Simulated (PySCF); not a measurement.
# Structure elucidation problem

An unknown has the formula C5H10OSi. Its calculated NMR data are:

$^{1}$H NMR (600 MHz, computed): δ 6.39 (d, 1H), 5.05 (s, 3H), 4.14 (m, 1H), 2.09 (m, 1H), 0.75 (m, 2H), 0.18 (m, 2H).

$^{13}$C{$^{1}$H} NMR (computed): δ 144.1 (CH), 124.8 (CH), 10.6 (CH), 8.9 (CH2, 2C).

Computational details: shielding tensors at PBE0/pcSseg-1 (GIAO), geometry from GFN2-xTB, in PySCF 2.14 (rapidly exchanging positions averaged, gas phase, non-relativistic, a single conformation).

Referencing at the same level of theory: $^{1}$H, $^{13}$C vs TMS.

Problem. Which of these isomers gave the spectra?
A. [SiH3]O/C=C\C1CC1
B. CC(=O)[C@@H]1C[C@@H]1[SiH3]
C. C=C/C=C\[SiH2]OC
D. C[C@H]1C=CO[SiH2]C1
E. CC1=CC[Si@]1(C)O

Solution. A. 

1. Rings plus π bonds: 2 (1 ring in the answer).
2. 4 carbon signals for 5 carbons: some carbons are equivalent by symmetry or fast rotation.
3. Carbon types of the structure: 3 × CH, 2 × CH2, leaving 3 H on heteroatoms.
4. δC 144.1: alkene carbon bearing oxygen; an sp2 carbon further deshielded by the attached heteroatom.
5. δC 124.8: β carbon of an enol-ether or enamine type C=C.
6. δC 10.6, 8.9: three-membered-ring carbon; carbons of three-membered rings are unusually shielded.
7. δH 6.39: hydrogen on an alkene carbon bearing oxygen; a vinylic proton, deshielded by the sp2 carbon and the C=C anisotropy.
8. δH 4.14: hydrogen on a β carbon of an enol-ether or enamine type C=C; lone-pair donation from O or N shields it, upfield of ordinary alkene protons.

The others: CC(=O)[C@@H]1C[C@@H]1[SiH3] would give 5 carbon signals, not 4; CC1=CC[Si@]1(C)O would give 5 carbon signals, not 4; C=C/C=C\[SiH2]OC would give 5 carbon signals, not 4; C[C@H]1C=CO[SiH2]C1 would give 5 carbon signals, not 4.

Shifts are as computed. Against solution values, carbons near 30 ppm lie about +3 ppm off and those near 130 ppm about +5 ppm. Of 1309 compounds with measured shifts, 239 miss one by over three times the rms of a fit or turn the order of signals round; such compounds aren't used in these exercises. No couplings were computed; multiplicities are counted from neighbouring protons, with m where these are inequivalent, close in shift, in a saturated or five-membered ring or joined by F or P, and br s for small geminal =CH2 splittings.

Timing: 5 timed runs behind this (PBE0/pcSseg-1 NMR shielding; inputs of 17 atoms) took 45 to 65 s of wall time each (median 57 s), on one thread of Arm Neoverse N1 or Intel Xeon at 2.5 GHz (where recorded). Some hosts were shared with other jobs, which can slow a run.
